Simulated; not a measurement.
Consider the redistribution: `N=C[SiH](N)N` + `CB(F)BCl` → `N[SiH](N)Cl` + `CB(F)BC=N`.

Program: an electronic-structure code. Geometries: PBE0-D4/def2-TZVP. ΔE: electronic, gas phase. CBS: MP2 limit from def2 TZ/QZ plus the TZ coupled-cluster correction, frozen cores. DFT in def2-TZVPP. B3LYP here is the variant with VWN-RPA as its local correlation; programs differ in this. Each species was taken in one conformer, which may not be the lowest.

Task: Is it downhill or uphill in electronic energy at CCSD(T)/CBS, and by how much? (An estimate is asked.)

Result: The calculation gave: Downhill: ΔE = -6.1 kcal/mol.

Task: What do these levels give: PBE-D4, r2SCAN-D4, PBE0-D4, B3LYP-D4, ωB97X-V, PBE0, MP2/def2-TZVPP, CCSD/def2-TZVPP, CCSD(T)/def2-TZVPP, SCS-MP2/def2-QZVPP, HF/CBS(def2), CCSD/CBS(def2)? (Best estimate.)

Result: The calculation gave: PBE-D4 -7.0, r2SCAN-D4 -8.1, PBE0-D4 -6.8, B3LYP-D4 -6.6, ωB97X-V -6.3, PBE0 -6.9, MP2/def2-TZVPP -5.9, CCSD/def2-TZVPP -5.7, CCSD(T)/def2-TZVPP -5.5, SCS-MP2/def2-QZVPP -6.1, HF/CBS(def2) -7.3, CCSD/CBS(def2) -6.4 kcal/mol.

Largest T1 diagnostic among the species: 0.015.

In def2-TZVPP, CCSD(T) changes the Hartree–Fock value by +1.7 kcal/mol (the triples alone add +0.2 kcal/mol) and MP2 changes it by +1.3 kcal/mol.

Wall-clock times of runs on species here (9 to 12 atoms): PBE-D4/def2-TZVPP single point (4 runs), 2.7 to 3.9 s each; CCSD(T)/def2-TZVPP single point (4 runs), 1.9 to 4.5 min each. They ran on 2 to 4 threads of Arm Neoverse V1 (where recorded). Some hosts were shared with other jobs. The program was a development build.
